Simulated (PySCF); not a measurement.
carbon monosulfide (CS), singlet, geometry from GFN2-xTB.

Input for PySCF:
```python
from pyscf import gto, scf, dft, solvent

mol = gto.Mole()
mol.atom = '''
    C    -0.000000   -0.000000   -1.106311
    S     0.000000    0.000000    0.414867
'''
mol.basis = 'def2-svp'
mol.charge = 0
mol.spin = 0
mol.verbose = 4
mol.build()

mf = dft.RKS(mol)
mf.xc = 'm062x'
mf = mf.ddCOSMO()
mf.with_solvent.eps = 1.8819
mf.kernel()
mf.analyze()
```

Task: Predict the number of basis functions from M062X/def2-SVP, ddCOSMO(n-hexane) (PySCF).

Result: 32

Task: What total energy does M062X/def2-SVP, ddCOSMO(n-hexane) give?

Result: -11864.8691 eV
